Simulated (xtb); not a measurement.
xtb input:

```bash
xtb mol.xyz --gfn 1 --sp --chrg 1 --uhf 1
```
mol.xyz:
```
4

Ta     0.06983701    -0.07420317    -0.16891975
O     -1.45356111    -0.76322457     0.39346004
O     -0.56598096     1.56850305    -0.26386777
F      1.22869280    -0.11393289     1.25493376
```

### Question
Which total energy does the run end on?

### Answer
-15.96326 Eh (GFN1-xTB).
